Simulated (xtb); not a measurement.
xtb input (GFN1-xTB):

```bash
xtb mol.xyz --gfn 1 --sp --chrg 1 --uhf 0
```
mol.xyz:
```
3

Y      0.28427316     0.17044935     0.07389960
F     -0.99811462     0.73578155    -1.23881457
F     -0.23373574    -1.47439538     0.91858298
```

End of the output:

```
         :::::::::::::::::::::::::::::::::::::::::::::::::::::
         ::                     SUMMARY                     ::
         :::::::::::::::::::::::::::::::::::::::::::::::::::::
         :: total energy             -10.747482505277 Eh    ::
         :: gradient norm              0.019176178445 Eh/a0 ::
         :: HOMO-LUMO gap              2.271502560749 eV    ::
         ::.................................................::
         :: SCC energy               -10.757764187803 Eh    ::
         :: -> electrostatic           0.237921741553 Eh    ::
         :: repulsion energy           0.010688117871 Eh    ::
         :: dispersion energy         -0.000406435345 Eh    ::
         :: halogen bond corr.         0.000000000000 Eh    ::
         :: add. restraining           0.000000000000 Eh    ::
         :: total charge               1.000000000000 e     ::
Note: The following floating-point exceptions are signalling: IEEE_UNDERFLOW_FLAG IEEE_DENORMAL
normal termination of xtb
         :::::::::::::::::::::::::::::::::::::::::::::::::::::

           -------------------------------------------------
          |                Property Printout                |
           -------------------------------------------------

    * Orbital Energies and Occupations

         #    Occupation            Energy/Eh            Energy/eV
      -------------------------------------------------------------
         1        2.0000           -1.1418786             -31.0721
         2        2.0000           -1.1311864             -30.7811
         3        2.0000           -0.8513775             -23.1672
         4        2.0000           -0.8217348             -22.3605
         5        2.0000           -0.8145189             -22.1642
         6        2.0000           -0.8083660             -21.9968
         7        2.0000           -0.8069014             -21.9569
         8        2.0000           -0.8061338             -21.9360 (HOMO)
         9                         -0.7226576             -19.6645 (LUMO)
        10                         -0.6645761             -18.0840
        11                         -0.6631454             -18.0451
        12                         -0.6606850             -17.9782
        13                         -0.6412783             -17.4501
        14                         -0.6288439             -17.1117
        15                         -0.5091876             -13.8557
        16                         -0.3583676              -9.7517
        17                         -0.2865626              -7.7978
      -------------------------------------------------------------
                  HL-Gap            0.0834762 Eh            2.2715 eV
             Fermi-level           -0.7643957 Eh          -20.8003 eV

  Mulliken/CM5 charges         n(s)   n(p)   n(d)
     1Y     1.26401  1.63741   0.899  0.710  0.127
     2F    -0.13201 -0.31871   1.720  5.412  0.000
     3F    -0.13201 -0.31871   1.720  5.412  0.000

Wiberg/Mayer (AO) data.
largest (>0.10) Wiberg bond orders for each atom

 ---------------------------------------------------------------------------
     #   Z sym  total        # sym  WBO       # sym  WBO       # sym  WBO
 ---------------------------------------------------------------------------
     1  39 Y    2.490 --     2 F    1.245     3 F    1.245
     2   9 F    1.426 --     1 Y    1.245     3 F    0.181
     3   9 F    1.426 --     1 Y    1.245     2 F    0.181
 ---------------------------------------------------------------------------

Topologies differ in total number of bonds
Writing topology from bond orders to xtbtopo.mol

 dipole moment from electron density (au)
     X       Y       Z
   1.5243   0.9140   0.3963  total (Debye):    4.629

           -------------------------------------------------
          | TOTAL ENERGY              -10.747482505277 Eh   |
          | GRADIENT NORM               0.019176178445 Eh/α |
          | HOMO-LUMO GAP               2.271502560749 eV   |
           -------------------------------------------------

------------------------------------------------------------------------
------------------------------------------------------------------------
 total:
 SCF:
```
